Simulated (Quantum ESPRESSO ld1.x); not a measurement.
All-electron atom: Np47+ in [Kr] 4d10. Method: Dirac Kohn-Sham, LDA (Slater exchange, Perdew-Zunger correlation), spin-unpolarised, spherical densities, point nucleus; computed with ld1.x of Quantum ESPRESSO 7.5.

Unscreened Slater integrals over Kohn-Sham orbitals (cm^-1). Large and small components are both included.

integral,value
"F0(4d5/2,4d5/2)",622180
"F2(4d5/2,4d5/2)",315710
"F4(4d5/2,4d5/2)",214910
"F0(4d5/2,4d3/2)",629910
"F2(4d5/2,4d3/2)",318650
"G2(4d5/2,4d3/2)",315850
"G4(4d5/2,4d3/2)",215110
"F0(4d5/2,4p3/2)",616960
"F2(4d5/2,4p3/2)",313830
"G1(4d5/2,4p3/2)",385820
"G3(4d5/2,4p3/2)",248120
"F0(4d5/2,4p1/2)",645590
"G3(4d5/2,4p1/2)",259230
"F0(4d5/2,4s1/2)",641170
"G2(4d5/2,4s1/2)",316570
"F0(4d3/2,4d3/2)",638100
"F2(4d3/2,4d3/2)",322370
"F0(4d3/2,4p3/2)",624360
"F2(4d3/2,4p3/2)",315880
"G1(4d3/2,4p3/2)",381520
"G3(4d3/2,4p3/2)",246350
"F0(4d3/2,4p1/2)",654550
"G1(4d3/2,4p1/2)",419150
"F0(4d3/2,4s1/2)",649790
"G2(4d3/2,4s1/2)",320040
"F0(4p3/2,4p3/2)",613870
"F2(4p3/2,4p3/2)",317370
"F0(4p3/2,4p1/2)",641130
"G2(4p3/2,4p1/2)",312050
"F0(4p3/2,4s1/2)",636900
"G1(4p3/2,4s1/2)",416510
"F0(4p1/2,4p1/2)",674690
"F0(4p1/2,4s1/2)",669070
"G1(4p1/2,4s1/2)",442860
"F0(4s1/2,4s1/2)",664230

Cost: the calculation behind this took 1.5 s (wall time) on one thread (processor not recorded).
